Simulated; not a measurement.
Nb3+, 38 electrons, occupied as [Ar] 3d10 4p6 4d2 5s2 (not the ground configuration). Calculated with a radial shooting solver on a logarithmic mesh with Libxc functionals: Dirac Kohn-Sham, XLYP, spin-unpolarised, spherical densities, point nucleus; open shells fill j = l - 1/2 first.

Radial electron density D(r) = 4 pi r^2 rho(r):

```
   r/bohr * D(r) (the largest magnitude, 63.3, reaches the edge; | marks zero)
 0.001221 |*
 0.001615 | *
 0.002137 |  *
 0.002828 |   *
 0.003742 |      *
 0.004951 |         *
 0.006551 |              *
 0.008668 |                     *
  0.01147 |                             *
  0.01517 |                                     *
  0.02008 |                                          *
  0.02657 |                                            *
  0.03515 |                                         *
  0.04651 |                                      *
  0.06154 |                                       *
  0.08142 |                                               *
   0.1077 |                                                      *
   0.1425 |                                                 *
   0.1886 |                                    *
   0.2495 |                                  *
   0.3302 |                                        *
   0.4369 |                                   *
    0.578 |                   *
   0.7648 |        *
    1.012 |       *
    1.339 |     *
    1.772 |  *
    2.344 | *
    3.101 |*
    4.104 *
     5.43 *
    7.184 *
```

D(r) has 3 maxima, at r = 0.0255, 0.112, 0.352 bohr, and minima at 0.0512, 0.227 bohr, inside which lie 2.05, 11.07 electrons.

Time and hardware: the calculation behind this took 0.11 s on one thread (processor not recorded).
